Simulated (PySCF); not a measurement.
Match the calculated data to a structure.

All candidates are C6H7NSi.

- Dipole: 4.59 D [CAM-B3LYP/def2-SVPD]
- UV, strongest line: among the 8 lowest singlet transitions: S5 at 7.30 eV (170 nm, f = 0.299) [TDDFT CAM-B3LYP/def2-SVPD]
- Polarisability: 94.0 au [CAM-B3LYP/def2-SVPD]
- 1H NMR: chemical shifts (computed TMS as zero) by class: 5.18 (1 H), 3.11 (1 H), 2.26 (1 H), 2.10 (2 H), 1.99 (2 H) ppm [GIAO PBE0/pcSseg-1]
- NMR, other nuclei: isotropic shieldings of nuclei other than C and H, by class: -32 (1 N), 388 (1 Si) ppm [GIAO PBE0/pcSseg-1]
- UV, first state: lowest singlet excitation: 5.94 eV (209 nm, f = 0.000) [TDDFT CAM-B3LYP/def2-SVPD]
- 13C NMR: chemical shifts (computed TMS as zero) by class: 129.2 (1 C), 108.1 (1 C), 88.0 (1 C), 23.4 (2 C), 19.0 (1 C) ppm [GIAO PBE0/pcSseg-1]
- Rotational structure: rotational constants A, B, C: 5.726, 0.843, 0.834 GHz [GFN2-xTB]

Electronic properties: PySCF, gas phase, density fitting. Levels stand in brackets. Isolated species at its GFN2-xTB geometry, gas phase. NMR classes are plain means over equivalent atoms (diastereotopic ones count apart unless rotation or inversion swaps them), as if these changed places fast.

**Question.** Which candidate is it?
A. `[H]/N=C\C#CC1=CC[SiH2]1`
B. `C#C[SiH2]CC(=C)C#N`
C. `N#CCC#C[SiH]1CC1`
D. `C#C[Si@H]1C[C@H](C#N)C1`

**Answer.** D. It is `C#C[Si@H]1C[C@H](C#N)C1`. Numbering: `[CH:1]#[C:2][Si@H:3]1[CH2:4][C@H:5]([C:6]#[N:7])[CH2:8]1`. Its formula, C6H7NSi, gives 5 degrees of unsaturation: 1 ring and 4 π bonds in the structure found. 6 carbons fall into 5 classes; from least to most shielded: nitrile carbon [C6] (129.2 ppm), terminal alkyne carbon [C1] (108.1 ppm), alkyne carbon [C2] (88.0 ppm), ring sp3 carbon bound to silicon [C4/C8] (23.4 ppm, 2 C), sp3 carbon next to a nitrile [C5] (19.0 ppm). Hydrogen classes from least to most shielded: 1 H on an SiH silicon, Si3 (5.18 ppm), 1 H on an sp3 carbon next to a nitrile, C5 (3.11 ppm), 1 H on a terminal alkyne carbon, C1 (2.26 ppm), 2 H on 2 like atoms (sp3 carbon bound to silicon), C4/C8 (2.10 ppm), 2 H on 2 like atoms (sp3 carbon bound to silicon), C4/C8 (1.99 ppm). The other shieldings belong to: -32 ppm, nitrile nitrogen [N7]; 388 ppm, SiH silicon [Si3]. The optimised geometry has point group Cs and is an asymmetric top.

The others, at the same levels:
- `[H]/N=C\C#CC1=CC[SiH2]1` fails: it has 6 carbon classes against 5; its computed 13C shifts are 165.7 (1 C), 157.0 (1 C), 133.2 (1 C), 97.3 (1 C), 96.9 (1 C), 19.6 (1 C) ppm, 1H shifts are 11.76 (1 H), 8.01 (1 H), 7.27 (1 H), 5.11 (2 H), 2.03 (2 H) ppm and smallest rotational constant is 0.627 GHz (against 0.834 GHz).
- `N#CCC#C[SiH]1CC1` fails: its computed 13C shifts are 117.9 (1 C), 99.9 (1 C), 89.9 (1 C), 10.2 (1 C), -1.2 (2 C) ppm, 1H shifts are 3.32 (1 H), 3.25 (2 H), 0.81 (2 H), 0.63 (2 H) ppm and lowest singlet excitation is 5.51 eV (225 nm, f = 0.009) (against 5.94 eV).
- `C#C[SiH2]CC(=C)C#N` fails: it has 6 carbon classes against 5; its computed 13C shifts are 138.4 (1 C), 125.2 (1 C), 124.0 (1 C), 106.4 (1 C), 84.9 (1 C), 25.4 (1 C) ppm, 1H shifts are 6.20 (1 H), 6.06 (1 H), 4.56 (2 H), 1.95 (2 H), 1.95 (1 H) ppm and rotational constant A is 2.577 GHz (against 5.726 GHz).

Each candidate is one conformer, not necessarily the lowest. Dipoles, sizes and rotational constants follow the conformer. The torsions of the flexible species, by atom-mapped SMILES:
- `[CH:1]#[C:2][SiH2:3][CH2:4][C:5](=[CH2:6])[C:7]#[N:8]`: C2–Si3–C4–C5 -60°, Si3–C4–C5–C6 98°

Wall times with 15 atoms in the input: PBE0/pcSseg-1 NMR shielding (4 runs), 25 to 45 s each; TDDFT B3LYP/def2-SVPD, 49 s; TDDFT CAM-B3LYP/def2-SVPD (2 runs), 74 to 88 s each. They ran on one thread of Arm Neoverse N1 or Arm Neoverse V2 (where recorded). The times give a sense of scale, and aren't a controlled comparison. Some hosts were shared with other jobs.
